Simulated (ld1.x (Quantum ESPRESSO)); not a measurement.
# Zr TM: all-electron and pseudo phase curves

- Element: zirconium
- Generator: ld1.x (Quantum ESPRESSO) 7.5
- Type: norm-conserving Troullier–Martins (Kleinman–Bylander form)
- Functional: PBE
- Relativity: scalar-relativistic
- Frozen core: [Ar] 3d10
- Valence charge: 12
- Reference configuration: 4s2 4p6 4d2 5s2 5p0
- Partial waves: 4s (bound): rc 1.90 bohr; 4p (bound): rc 2.15 bohr; 4d (bound): rc 2.80 bohr
- Local potential: the d channel
- Core correction: Bessel-smoothed model core inside 1.25 bohr

Occupied shells without a wave of their own: 5s. They enter only through the test configuration that unscreens the potential, and ld1.x also counts them in the model core charge.

The phase is arctan(r·u′/u) with u = r·R(r), unwrapped; energies in Ry, scanned from -6 to 5 Ry. A pole is an energy at which the radial function vanishes at the test radius. The pseudo phase is shifted by a multiple of π to meet the all-electron one at the reference energy, and phase errors are pseudo minus all-electron; the curves can meet again beyond the range given. Levels narrower than the energy grid can be missing from the lists of poles.

Task: For each channel, where are the poles, and over which energies does the pseudopotential scatter like the atom?

Result:

| channel | radius (bohr) | reference energy (Ry) | poles, all-electron | poles, pseudo | unbroken range about the reference energy with phases within 0.05 rad | phase error 1 Ry above the reference energy (rad) |
| --- | --- | --- | --- | --- | --- | --- |
| s | 3.06 | -4.01 | -3.99, 1.61 | -3.99, 1.11 | below -0.7 | +0.001 |
| p | 3.06 | -2.39 | -2.33, 2.59 | -2.33, 2.35 | below 3.3 | +0.002 |
| d | 3.06 | -0.26 | 0.12, 4.45 | 0.13, 4.83 | below 1.2 | +0.015 |

The potential misses its own reference levels by up to 0.3 eV. ld1.x takes every shell without a wave as core, so the model core holds the 5s electrons as well and exchange and correlation see them twice. This cancels in the reference configuration, but the file is broken for other ones, and its errors say nothing about a proper core correction.

Phases in the d channel:

```tsv
E (Ry)	all-electron	pseudo
-6.00	1.436	1.436
-5.48	1.429	1.430
-4.96	1.422	1.422
-4.44	1.413	1.413
-3.92	1.402	1.403
-3.40	1.389	1.390
-2.88	1.372	1.373
-2.36	1.349	1.349
-1.84	1.313	1.315
-1.32	1.249	1.251
-0.80	1.069	1.073
-0.28	-0.830	-0.830
0.24	-1.633	-1.628
0.76	-1.809	-1.793
1.28	-2.025	-1.972
1.80	-2.708	-2.430
2.32	-4.057	-3.754
2.84	-4.449	-4.354
3.36	-4.585	-4.535
3.88	-4.658	-4.622
4.40	-4.708	-4.678
4.92	-4.750	-4.720
```

The calculation behind this took 1.3 s on one thread (processor not recorded).
